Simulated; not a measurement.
## Ligand exchange: C3H2F6 + Al(CH3)2(OH) → C3H3F5O + Al(CH3)2F

Species: C3H2F6 `FC(F)C(F)(F)C(F)F`, singlet; Al(CH3)2(OH), singlet; C3H3F5O `OC(F)(C(F)F)C(F)F`, singlet; Al(CH3)2F, singlet. The partners trade F for OH: C–F and Al–OH bonds give way to C–OH and Al–F.

Shapes, held fixed at every level: PBE0-D4/def2-TZVP. Flexible molecules stand in one conformer, not always the lowest. Programs: an electronic-structure code. Electronic energies: no zero-point or thermal term.

(1) Estimate ΔE of this reaction.

Answers

(1) The highest level, CCSD(T)/CBS estimate, gives ΔE = -74.9 kJ/mol; the levels span -87.9 to -71.1. The column of differences is taken from that level and isn't an error. No measured value is set beside it here. The CBS estimate extrapolates MP2 from def2-TZVPP and def2-QZVPP and adds CCSD(T) − MP2 in the triple-zeta set, cores frozen.

```tsv
level	kind	ΔE (kJ/mol)	less CCSD(T)/CBS estimate
SPW92/def2-TZVPP	LDA	-73.9	+1.0
r2SCAN-D4/def2-TZVPP	meta-GGA	-71.1	+3.8
PBE0-D4/def2-TZVPP	global hybrid	-72.2	+2.7
r2SCAN0-D4/def2-TZVPP	global hybrid	-72.2	+2.7
wB97X-V/def2-TZVPP	range-separated hybrid	-72.3	+2.6
MP2/def2-SVP	perturbation theory	-87.9	-13.0
MP2/def2-TZVPP	perturbation theory	-75.3	-0.4
CCSD(T)/CBS estimate	coupled cluster or CI	-74.9	0.0
```

Time and hardware: 30 of the runs behind this (inputs of 10 to 12 atoms) took 1.4 s to 3.5 min of wall time each (median 12 s), on 2 to 5 threads of AMD EPYC 7R13 (where recorded), plus one NVIDIA H100 GPU for 16 of the runs. Some hosts and some GPUs were shared, so the times are rough. The program was a development build.
